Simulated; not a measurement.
These are the program with CAM-B3LYP-D3(BJ)/def2-TZVPD values and carry that method's errors. No frequencies were computed at this level; a stability line speaks of the orbitals, not of the geometry.

Input:
```yaml
crystal:
  periodic: [false, false, false]
  atoms:
    - { symbol: N, position_ang: [-0.751366, 1.395864, -2.087405] }
    - { symbol: C, position_ang: [-0.893613, 0.618685, -1.257737] }
    - { symbol: C, position_ang: [-0.99197, -0.322765, -0.192331] }
    - { symbol: Si, position_ang: [0.739613, -0.541597, 0.625255] }
    - { symbol: O, position_ang: [1.3758, 0.901125, 0.986372] }
    - { symbol: H, position_ang: [-1.363114, -1.269521, -0.58242] }
    - { symbol: H, position_ang: [-1.712996, 0.051769, 0.53589] }
    - { symbol: H, position_ang: [1.577662, -1.286822, -0.312339] }
    - { symbol: H, position_ang: [0.57553, -1.159935, 1.93052] }
    - { symbol: H, position_ang: [1.444455, 1.613196, 0.354194] }
basis:
  gaussian: { orbitals: def2-tzvpd }
hamiltonian:
  xc: cam_b3lyp
  dispersion: d3bj
relax:
  max_steps: 150
```

Output:

```
WARN dft: RAYON_NUM_THREADS=2 ignored (pool sized by the plan → 2); use --threads N
Functional definition: CAM-B3LYP
1250 factors; their error is unknown
522 factors; integrals over basis functions are off by at most 1.7e-6 eV
mean field evaluation 1: about -13562.9234 eV, gradient 6.9e1 eV
mean field evaluation 2: about -13558.3794 eV, gradient 8.6e1 eV
mean field evaluation 4: about -13571.2478 eV, gradient 4.6e0 eV
mean field evaluation 8: about -13571.2845 eV, gradient 2.5e-1 eV
mean field evaluation 16: about -13571.2858 eV, gradient 1.6e-4 eV
mean field -13571.28577835 eV, -498.7355534064 hartree, gradient 4.0e-5 eV, S^2 0.000000; 0 other end points of the search recorded, 0 dependent functions left out
reference -13571.28592377 eV, -498.7355587506 hartree; 23, 23 occupied and 216, 216 virtual orbitals, 1250 factors
relax step   1: F+E_penalty+E_count = -13571.45875743 eV  Δ(F+E_penalty+E_count) = +0.000e0 eV  max|allowed force component| = 7.137e-1 eV/Å  Δτ_max = 0.0000 Å  (32 SCF iters, accepted)
these checks for a lower state are left out or cut short: starts, cluster_reference, orbital_swaps, neighbouring_geometries, increment
1250 factors; their error is unknown
522 factors; integrals over basis functions are off by at most 1.7e-6 eV
mean field -13571.32861221 eV, -498.7371275218 hartree, gradient 1.4e-5 eV, S^2 0.000000; 0 other end points of the search recorded, 0 dependent functions left out
reference -13571.32875766 eV, -498.7371328668 hartree; 23, 23 occupied and 216, 216 virtual orbitals, 1250 factors
relax step   2: F+E_penalty+E_count = -13571.50166554 eV  Δ(F+E_penalty+E_count) = -4.291e-2 eV  max|allowed force component| = 3.278e-1 eV/Å  Δτ_max = 0.0511 Å  (37 SCF iters, accepted)
these checks for a lower state are left out or cut short: starts, cluster_reference, orbital_swaps, neighbouring_geometries, increment
1250 factors; their error is unknown
522 factors; integrals over basis functions are off by at most 1.7e-6 eV
mean field evaluation 32: about -13571.3348 eV, gradient 1.4e-5 eV
mean field -13571.33482114 eV, -498.7373556957 hartree, gradient 1.4e-5 eV, S^2 0.000000; 0 other end points of the search recorded, 0 dependent functions left out
reference -13571.33496658 eV, -498.7373610406 hartree; 23, 23 occupied and 216, 216 virtual orbitals, 1250 factors
relax step   3: F+E_penalty+E_count = -13571.50791243 eV  Δ(F+E_penalty+E_count) = -6.247e-3 eV  max|allowed force component| = 1.293e-1 eV/Å  Δτ_max = 0.0299 Å  (38 SCF iters, accepted)
these checks for a lower state are left out or cut short: starts, cluster_reference, orbital_swaps, neighbouring_geometries, increment
1250 factors; their error is unknown
522 factors; integrals over basis functions are off by at most 1.8e-6 eV
mean field -13571.33655321 eV, -498.7374193481 hartree, gradient 1.4e-5 eV, S^2 0.000000; 0 other end points of the search recorded, 0 dependent functions left out
reference -13571.33669873 eV, -498.7374246958 hartree; 23, 23 occupied and 216, 216 virtual orbitals, 1250 factors
relax step   4: F+E_penalty+E_count = -13571.50950546 eV  Δ(F+E_penalty+E_count) = -1.593e-3 eV  max|allowed force component| = 7.590e-2 eV/Å  Δτ_max = 0.0153 Å  (37 SCF iters, accepted)
these checks for a lower state are left out or cut short: starts, cluster_reference, orbital_swaps, neighbouring_geometries, increment
1250 factors; their error is unknown
522 factors; integrals over basis functions are off by at most 1.9e-6 eV
mean field -13571.33826978 eV, -498.7374824308 hartree, gradient 1.4e-5 eV, S^2 0.000000; 0 other end points of the search recorded, 0 dependent functions left out
reference -13571.33841539 eV, -498.7374877818 hartree; 23, 23 occupied and 216, 216 virtual orbitals, 1250 factors
relax step   5: F+E_penalty+E_count = -13571.51099789 eV  Δ(F+E_penalty+E_count) = -1.492e-3 eV  max|allowed force component| = 7.052e-2 eV/Å  Δτ_max = 0.0278 Å  (37 SCF iters, accepted)
these checks for a lower state are left out or cut short: starts, cluster_reference, orbital_swaps, neighbouring_geometries, increment
1250 factors; their error is unknown
522 factors; integrals over basis functions are off by at most 2.0e-6 eV
mean field -13571.33898816 eV, -498.7375088309 hartree, gradient 1.4e-5 eV, S^2 0.000000; 0 other end points of the search recorded, 0 dependent functions left out
reference -13571.33913381 eV, -498.7375141835 hartree; 23, 23 occupied and 216, 216 virtual orbitals, 1250 factors
relax step   6: F+E_penalty+E_count = -13571.51163397 eV  Δ(F+E_penalty+E_count) = -6.361e-4 eV  max|allowed force component| = 3.514e-2 eV/Å  Δτ_max = 0.0222 Å  (37 SCF iters, accepted)
these checks for a lower state are left out or cut short: starts, cluster_reference, orbital_swaps, neighbouring_geometries, increment
1250 factors; their error is unknown
522 factors; integrals over basis functions are off by at most 2.0e-6 eV
mean field -13571.33916413 eV, -498.7375152979 hartree, gradient 1.4e-5 eV, S^2 0.000000; 0 other end points of the search recorded, 0 dependent functions left out
reference -13571.33930980 eV, -498.7375206509 hartree; 23, 23 occupied and 216, 216 virtual orbitals, 1250 factors
relax step   7: F+E_penalty+E_count = -13571.51180022 eV  Δ(F+E_penalty+E_count) = -1.663e-4 eV  max|allowed force component| = 9.514e-3 eV/Å  Δτ_max = 0.0133 Å  (37 SCF iters, accepted)
these checks for a lower state are left out or cut short: starts, cluster_reference, orbital_swaps, neighbouring_geometries, increment
1250 factors; their error is unknown
522 factors; integrals over basis functions are off by at most 2.0e-6 eV
mean field evaluation 64: about -13571.3392 eV, gradient 1.6e-4 eV
mean field -13571.33923729 eV, -498.7375179864 hartree, gradient 1.4e-5 eV, S^2 0.000000; 0 other end points of the search recorded, 0 dependent functions left out
reference -13571.33938297 eV, -498.7375233400 hartree; 23, 23 occupied and 216, 216 virtual orbitals, 1250 factors
relax step   8: F+E_penalty+E_count = -13571.51184683 eV  Δ(F+E_penalty+E_count) = -4.661e-5 eV  max|allowed force component| = 8.953e-3 eV/Å  Δτ_max = 0.0138 Å  (37 SCF iters, accepted)
1250 factors; their error is unknown
522 factors; integrals over basis functions are off by at most 2.0e-6 eV
mean field -13571.33923729 eV, -498.7375179864 hartree, gradient 1.4e-5 eV, S^2 0.000000; 1 other end points of the search recorded, 0 dependent functions left out
reference -13571.33938297 eV, -498.7375233400 hartree; 23, 23 occupied and 216, 216 virtual orbitals, 1250 factors
Total energy: -13571.51199251 eV, -498.7438666235 hartree
Atom 0 at    -0.749809     1.350295    -2.150386 Å, force    -0.002823    -0.003615     0.003110 eV/Å
Atom 1 at    -0.899145     0.607768    -1.290709 Å, force     0.003104     0.004474    -0.003657 eV/Å
Atom 2 at    -0.989002    -0.307105    -0.173121 Å, force    -0.002646     0.001322    -0.000724 eV/Å
Atom 3 at     0.715890    -0.509918     0.628125 Å, force    -0.001842    -0.000578     0.001497 eV/Å
Atom 4 at     1.326018     0.950844     1.041036 Å, force    -0.002827    -0.003818    -0.008952 eV/Å
Atom 5 at    -1.358609    -1.276162    -0.514126 Å, force     0.001816     0.001634     0.002129 eV/Å
Atom 6 at    -1.695491     0.083023     0.561196 Å, force    -0.000135     0.000117    -0.001430 eV/Å
Atom 7 at     1.576391    -1.224450    -0.337067 Å, force     0.001459     0.000563     0.002687 eV/Å
Atom 8 at     0.560019    -1.274660     1.876303 Å, force     0.003309     0.000506    -0.000646 eV/Å
Atom 9 at     1.513739     1.600365     0.358749 Å, force     0.000585    -0.000605     0.005986 eV/Å
Dipole moment:    -0.062408    -0.463675     0.406290 e Å
```

Cost: roughly 2.7 core-minutes.
